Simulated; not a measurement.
Reactions of `P[SiH]1CS1`.

Computed with an electronic-structure code on PBE0-D4/def2-TZVP structures; ΔE is electronic, products minus reactants. CCSD(T)/CBS adds triple-zeta CCSD(T) − MP2 to the extrapolated MP2 energy (def2 sets, frozen cores). This one scheme is used for every species. DFT in def2-TZVPP. Elements past krypton have def2 core potentials. For Se, Sn outer-core shells are correlated without core-valence functions, which leaves a few kJ/mol of doubt a bond. Scalar relativity is left out up to krypton. Each species was taken in one conformer, which may not be the lowest.

```csv
reaction,MP2/CBS(def2) (kcal/mol),ωB97M-V (kcal/mol)
`P[SiH]1CS1` + `CNC` → `CN(C)P` + `C1[SiH2]S1`,9.7,9.2
`P[SiH]1CS1` + `C1N[SiH2]1` → `PN1C[SiH2]1` + `C1[SiH2]S1`,7.1,6.7
`P[SiH]1CS1` + `[SH][SnH2][SeH]` → `[SeH][SiH]1CS1` + `[PH2][SnH2][SH]`,-0.3,0.0
`P[SiH]1CS1` + `[F][AlH][F]` → `[F][AlH][PH2]` + `F[SiH]1CS1`,9.8,7.3
`P[SiH]1CS1` + CH₃SH → `PS` + `C[SiH]1CS1`,-10.2,-10.5
`P[SiH]1CS1` + `F[SiH2]Cl` → `Cl[SiH]1CS1` + `F[SiH2]P`,4.4,3.6
```

Give the CCSD(T)/CBS values in the same order. (An estimate is asked.)

Computed: 10.1, 7.6, 0.2, 8.4, -9.6, 3.9 kcal/mol.

Largest T1 diagnostic: 0.014, for `[F][AlH][PH2]`.

Wall times of runs on species here (4 to 12 atoms): PBE0-D4/def2-TZVPP single point (18 runs), 0.35 to 6 s each; PBE0-D4/def2-TZVP vibrational analysis (17 runs), 7.5 s to 3.3 min each. They ran on 2 to 4 threads of various AMD EPYC, Arm Neoverse and Intel Xeon processors (where recorded). Some hosts were shared, and the program was a development build.
